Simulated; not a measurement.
Values are calculated unless marked as measured or tabulated.
Rh3+, configuration [Kr] 4d5 5d1 (not the ground configuration). Level of theory: Dirac Kohn-Sham, exchange-only PBE, spin-unpolarised, spherical densities, finite nucleus; open shells are shared between the two j in proportion to 2j + 1; Fermi nuclear charge, rms radius 4.4945 fm (a radial shooting solver on a logarithmic mesh with Libxc functionals).

Normalised radial functions P(r) = r R(r) (large component), r in bohr:

```
   r/bohr * 4s1/2, o 4p1/2, + 5d3/2 (the largest magnitude, 1.19, reaches the edge; | marks zero, & curves that meet)
 0.001118                             &*
 0.001291                             &*
 0.001503                             &*
 0.001736                             & *
 0.002021                             & *
 0.002334                             & *
 0.002717                             & *
 0.003138                             &  *
 0.003624                             &  *
 0.004219                             &  *
 0.004873                             &   *
 0.005672                             &   *
 0.006551                             +o  *
 0.007626                             +o   *
 0.008808                             +o   *
  0.01017                             +o   *
  0.01184                             +o    *
  0.01368                             + o   *
  0.01592                             + o   *
  0.01839                             +  o  *
   0.0214                             +  o *
  0.02472                             +   o*
  0.02855                             +   *o
  0.03324                             + *   o
  0.03838                             +*    o
  0.04468                            *+      o
   0.0516                          *  +       o
  0.06008                       *     |+       o
  0.06938                     *       |+       o
  0.08013                    *        |+       o
  0.09328                   *         | +     o
   0.1077                    *        | +   o
   0.1254                      *      |  &
   0.1448                         *   o  +
   0.1686                         o   |*  +
   0.1947                     o       |   + *
   0.2249                 o           |   +     *
   0.2618               o             |   +         *
   0.3024               o             |  +           *
    0.352                  o          | +          *
   0.4065                       o     |+     *
   0.4732                            &|o
   0.5465                   *       + |        o
   0.6312           *             +   |               o
   0.7348     *                 +     |                     o
   0.8486  *                   +      |                        o
   0.9879   *                  +      |                        o
    1.141       *               +     |                      o
    1.328            *            +   |                 o
    1.534                  *         +|            o
    1.772                      *      | +      o
    2.062                          *  |    o+
    2.382                           * |  o     +
    2.773                            *|o          +
    3.202                             &            +
    3.728                             &            +
    4.305                             &           +
    4.972                             &        +
    5.788                             &     +
    6.685                             &   +
    7.782                             & +
    8.988                             &+
    10.46                             &
    12.08                             &
```

4s1/2: eigenvalue -125.54 eV, 3 radial nodes at r = 0.0411, 0.165, 0.465 bohr, <r> = 0.967 bohr, 90 % of the charge inside 1.40 bohr. 4p1/2: eigenvalue -95.643 eV, 2 radial nodes at r = 0.144, 0.463 bohr, <r> = 1.04 bohr, 90 % of the charge inside 1.52 bohr. 5d3/2: eigenvalue -15.664 eV, 2 radial nodes at r = 0.449, 1.63 bohr, <r> = 3.75 bohr, 90 % of the charge inside 5.43 bohr.

The run behind this took 0.17 s of wall time on one thread (processor not recorded).
